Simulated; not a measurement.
All-electron atom: Db III in [Rn] 5f14 6d2 7s1 (the NIST ground configuration).

All-electron calculation, Dirac Kohn-Sham, exchange-only LDA, spin-unpolarised, spherical densities, point nucleus; open shells fill j = l - 1/2 first. Program: a radial shooting solver on a logarithmic mesh with Libxc functionals.

Energy parts (hartree):
part                    energy
total              -39761.3996
kinetic             53849.4570
electron-nucleus  -107435.5820
Hartree             14411.7017
exchange             -586.9763

Orbitals (lengths in bohr, moments of r in powers of bohr; r(max) is where P^2 peaks):
orbital  occ.  eigenvalue (hartree)    r(max)   <1/r>  small-component weight
1s1/2       2             -5942.787  0.006171   161.8                1.76e-01
2s1/2       2             -1171.357   0.03897   42.28                4.27e-02
2p1/2       2             -1133.186   0.02652   42.01                4.29e-02
2p3/2       4             -854.4341   0.03736   26.60                3.38e-02
3s1/2       2             -308.0204    0.1113   15.00                1.49e-02
3p1/2       2             -290.8912    0.1021   14.85                1.49e-02
3p3/2       4             -224.4703    0.1233   10.74                1.22e-02
3d3/2       4             -199.2346   0.09369   10.65                1.21e-02
3d5/2       6             -187.0455   0.09904   9.959                1.15e-02
4s1/2       2             -84.80904    0.2466   6.406                5.68e-03
4p1/2       2             -76.85572    0.2416   6.274                5.57e-03
4p3/2       4             -58.42552    0.2812   4.868                4.53e-03
4d3/2       4             -46.41363    0.2673   4.701                4.31e-03
4d5/2       6             -43.25987    0.2779   4.456                4.09e-03
4f5/2       6             -27.42442    0.2294   4.231                3.74e-03
4f7/2       8             -26.52359    0.2339   4.140                3.65e-03
5s1/2       2             -20.77775    0.4963   2.934                2.06e-03
5p1/2       2             -17.40999    0.5045   2.812                1.95e-03
5p3/2       4             -12.39758    0.5815   2.265                1.53e-03
5d3/2       4              -7.61096    0.6089   2.050                1.30e-03
5d5/2       6              -6.88420    0.6322   1.948                1.21e-03
6s1/2       2              -3.65463     1.022   1.234                5.26e-04
6p1/2       2              -2.59281     1.095   1.109                4.34e-04
6p3/2       4              -1.75132     1.310  0.8740                2.91e-04
5f5/2       6              -1.48287    0.7167   1.484                7.46e-04
5f7/2       8              -1.36028    0.7320   1.440                7.09e-04
7s1/2       1              -0.72564     2.485  0.4551                8.20e-05
6d3/2       2              -0.67143     1.717  0.5995                1.34e-04
6d5/2       0              -0.61830     1.824  0.5606                1.17e-04

The highest occupied level is 6d3/2 at -18.271 eV. The density falls to 0.001 e/bohr^3 at r = 4.11 bohr.

Timing: the calculation behind this took 0.23 s of wall time on one thread (processor not recorded).
